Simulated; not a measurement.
Reactions of `[SiH3]Br`.

Gas-phase electronic energies from the program, PBE0-D4/def2-TZVP geometries. CBS: MP2 limit from def2 TZ/QZ plus the TZ coupled-cluster correction, frozen cores. This one scheme is used for every species, atoms too. No spin–orbit coupling; open shells (•) take unrestricted orbitals. Spin–orbit coupling would lower the free atoms: clearly for Br. Elements past krypton have def2 core potentials. Bonds to Br, Sn are less sure, by a few kJ/mol each and by 10 to 20 or more in all where they break to atoms, as the def2 sets lack core-valence functions. Scalar relativity is left out up to krypton. One conformer a species, not always the lowest. Close contacts that the SMILES don't draw, and that count in the energies: H···Al 2.00 Å in `C[SiH]([AlH2])N[SiH3]`.

Question: Order these by ΔE at CCSD(T)/CBS, lowest first. (Best estimate.)
A. `[SiH3]Br` + `OCNCO` → `OCN[SiH2]Br` + CH₃OH
B. `[SiH3]Br` + `C=[N][AlH][CH2]C` → `C=[N][AlH][SiH2]Br` + ethane
C. `[SiH3]Br` + `C[SiH](N)[AlH2]` → `C[SiH]([AlH2])N[SiH3]` + HBr
D. `[SiH3]Br` + `C#CO` → `C#CO[SiH3]` + HBr
E. `[SiH3]Br` → Br• + `[SiH3]`•
F. `[SiH3]Br` → H₂ + `[SiH]Br`
G. `[SiH3]Br` + `C[O][Sn][NH2]` → `[NH2][Sn][O][SiH3]` + `CBr`
H. `[SiH3]Br` + `[OH][Al]([O][SiH3])[O][SiH3]` → `[SiH3][O][Al]([O][SiH3])[O][SiH3]` + HBr

Answer: A (-19.7 kcal/mol), G (-14.0 kcal/mol), B (-6.4 kcal/mol), H (-3.8 kcal/mol), D (+0.4 kcal/mol), C (+4.1 kcal/mol), F (+50.2 kcal/mol), E (+99.9 kcal/mol).

Largest T1 diagnostic: 0.017, for `C[O][Sn][NH2]`.

Wall times of runs on species here (2 to 16 atoms): PBE0-D4/def2-TZVP relaxation (20 runs), 0.15 s to 2 min each on 2 to 8 threads, plus one NVIDIA H100 GPU for 3 of the runs; PBE0-D4/def2-TZVP vibrational analysis (16 runs), 0.15 s to 3.6 min each on 2 to 8 threads, plus one NVIDIA H100 GPU for one of the runs. They ran on various AMD EPYC and Arm Neoverse processors (where recorded). Some hosts and some GPUs were shared, and the program was a development build.
